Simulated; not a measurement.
`NB(F)[SiH2]Cl` + `COC1OB1F` → `FB1OC1[SiH2]Cl` + `COB(N)F`  (redistribution)

Isolated molecules relaxed with PBE0-D4/def2-TZVP; ΔE leaves out vibrations. CBS: MP2 limit from def2 TZ/QZ plus the TZ coupled-cluster correction, frozen cores. This one scheme is used for every species. DFT in def2-TZVPP. One conformer a species, not always the lowest.

```
         level  ΔE (eV)
       ωB97X-V    -1.68
        B2PLYP    -1.75
 HF/def2-TZVPP    -1.96
MP2/def2-TZVPP    -1.83
```

Question: What does CCSD(T)/CBS give? (Estimate.)

Answer: The calculation gave: -1.77 eV. The listed levels differ from it by 0.09, 0.02, -0.19, -0.06 eV.

Largest T1 diagnostic among the species: 0.014.

In def2-TZVPP, CCSD(T) changes the Hartree–Fock value by +0.21 eV (the triples alone add +0.05 eV) and MP2 changes it by +0.13 eV. From PBE to PBE0 (25 % exact exchange), in def2-TZVPP and without D4, ΔE moves by −0.14 eV.

CCSD(T)/CBS has its own doubt, a few kJ/mol and more with outer-core shells, so smaller differences from it don't rank the levels.

Wall-clock times of runs on species here: CCSD(T)/def2-TZVPP single point (4 runs), 6 s to 3.1 min each. They ran on 2 to 4 threads of AMD EPYC 7R13 or Arm Neoverse V1, plus one NVIDIA H100 GPU for one of the runs. Shared hosts and GPUs; development build.
